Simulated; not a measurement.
No59+, 43 electrons, occupied as [Kr] 4d7 (the NIST ground configuration).

Calculated with a radial shooting solver on a logarithmic mesh with Libxc functionals: scalar-relativistic Kohn-Sham, LB94 model potential, spin-polarised, spherical densities, finite nucleus; open shells are filled with parallel spins first (spin-orbit coupling, left out, can overturn this in heavy ions); Fermi nuclear charge, rms radius 5.9 fm (estimated from 0.836 A^(1/3) + 0.57 fm).

Energy parts (eV):
part                   energy
kinetic            1156252.86
electron-nucleus  -2238112.42
Hartree             173099.46
(The LB94 potential has no energy functional, so no total or exchange-correlation energy is given.)

Orbitals (lengths in bohr, moments of r in powers of bohr; r(90%) holds 90 % of the orbital's charge):
1s up: occ. 1; eigenvalue (eV) -153704.8; <r^2> 0.0001921; r(90%) 0.0218; <r> 0.01160; <r^4> 1.099e-07
1s down: occ. 1; eigenvalue (eV) -153705.0; <r^2> 0.0001921; r(90%) 0.0218; <r> 0.01160; <r^4> 1.099e-07
2s up: occ. 1; eigenvalue (eV) -32638.80; <r^2> 0.002827; r(90%) 0.0764; <r> 0.04861; <r^4> 0.00001420
2s down: occ. 1; eigenvalue (eV) -32637.45; <r^2> 0.002826; r(90%) 0.0764; <r> 0.04860; <r^4> 0.00001419
2p up: occ. 3; eigenvalue (eV) -26660.88; <r^2> 0.002695; r(90%) 0.0768; <r> 0.04682; <r^4> 0.00001459
2p down: occ. 3; eigenvalue (eV) -26659.67; <r^2> 0.002694; r(90%) 0.0768; <r> 0.04681; <r^4> 0.00001458
3s up: occ. 1; eigenvalue (eV) -10888.56; <r^2> 0.01788; r(90%) 0.183; <r> 0.1249; <r^4> 0.0004803
3s down: occ. 1; eigenvalue (eV) -10886.73; <r^2> 0.01789; r(90%) 0.184; <r> 0.1249; <r^4> 0.0004806
3p up: occ. 3; eigenvalue (eV) -9254.441; <r^2> 0.01991; r(90%) 0.196; <r> 0.1310; <r^4> 0.0006143
3p down: occ. 3; eigenvalue (eV) -9253.134; <r^2> 0.01992; r(90%) 0.196; <r> 0.1310; <r^4> 0.0006146
3d up: occ. 5; eigenvalue (eV) -8084.896; <r^2> 0.01663; r(90%) 0.184; <r> 0.1196; <r^4> 0.0004716
3d down: occ. 5; eigenvalue (eV) -8081.835; <r^2> 0.01664; r(90%) 0.184; <r> 0.1196; <r^4> 0.0004721
4s up: occ. 1; eigenvalue (eV) -4968.785; <r^2> 0.07249; r(90%) 0.360; <r> 0.2537; <r^4> 0.007331
4s down: occ. 1; eigenvalue (eV) -4962.257; <r^2> 0.07241; r(90%) 0.360; <r> 0.2535; <r^4> 0.007319
4p up: occ. 3; eigenvalue (eV) -4385.014; <r^2> 0.08337; r(90%) 0.388; <r> 0.2713; <r^4> 0.009789
4p down: occ. 3; eigenvalue (eV) -4377.692; <r^2> 0.08332; r(90%) 0.388; <r> 0.2712; <r^4> 0.009783
4d up: occ. 5; eigenvalue (eV) -3923.555; <r^2> 0.08380; r(90%) 0.394; <r> 0.2706; <r^4> 0.01024
4d down: occ. 2; eigenvalue (eV) -3916.707; <r^2> 0.08371; r(90%) 0.394; <r> 0.2704; <r^4> 0.01023

The highest occupied level is 4d down at -3916.7 eV. Summed over all electrons, <r^2> = 1.575 bohr^2, which gives a Langevin (diamagnetic) susceptibility term of -1.25 x 10^-6 cm^3/mol. Spin moment in Bohr magnetons: 3.

Run time: the run behind this needed 0.18 s of wall time on one thread (processor not recorded).
